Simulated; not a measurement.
The numbers below are computed, except where a source is named.
No21+, configuration [Hg] 5f1.

Level of theory: scalar-relativistic Kohn-Sham, exchange-only LDA, spin-polarised, spherical densities, point nucleus; open shells are filled with parallel spins first (spin-orbit coupling, left out, can overturn this in heavy ions) (a radial shooting solver on a logarithmic mesh with Libxc functionals).

Energy parts (hartree):
part                   energy
total             -36417.2648
kinetic            45360.1293
electron-nucleus  -93059.2079
Hartree            11805.8079
exchange            -523.9940

Orbitals (lengths in bohr, moments of r in powers of bohr; r(90%) holds 90 % of the orbital's charge):
orbital  occ.  eigenvalue (hartree)  r(90%)
1s down     1             -5544.115  0.0217
1s up       1             -5544.115  0.0217
2s up       1             -1094.938  0.0764
2s down     1             -1094.937  0.0764
2p up       3             -872.7503  0.0770
2p down     3             -872.7497  0.0770
3s up       1             -298.7746   0.185
3s down     1             -298.7641   0.185
3p up       3             -238.6007   0.199
3p down     3             -238.5896   0.199
3d up       5             -195.1635   0.188
3d down     5             -195.1543   0.188
4s up       1             -93.55793   0.385
4s down     1             -93.55036   0.385
4p up       3             -73.96866   0.426
4p down     3             -73.96138   0.426
4d up       5             -57.40344   0.449
4d down     5             -57.39525   0.449
4f up       7             -40.92940   0.447
4f down     7             -40.91823   0.447
5s up       1             -34.95098   0.750
5s down     1             -34.91735   0.749
5p up       3             -28.36405   0.845
5p down     3             -28.32405   0.845
5d up       5             -22.27725   0.947
5d down     5             -22.23383   0.947
6s up       1             -17.10785    1.35
6s down     1             -17.06923    1.35
5f up       1             -16.32717    1.09
5f down     0             -16.28258    1.09

The highest occupied level is 5f up at -444.29 eV. The density falls to 0.001 e/bohr^3 at r = 1.89 bohr. For comparison, the ionisation energy in NIST's Atomic Spectra Database is 475 eV (theoretical). In exact Kohn-Sham theory the highest level is minus the ionisation energy, but local and semilocal functionals leave it too shallow, through self-interaction and a potential that decays too fast; potentials with the right tail come closer. Spin moment in Bohr magnetons: 1. Summed over all electrons, <r^2> = 14.33 bohr^2, which gives a Langevin (diamagnetic) susceptibility term of -11.3 x 10^-6 cm^3/mol.

Timing: the run behind this took 0.36 s of wall time on one thread (processor not recorded).
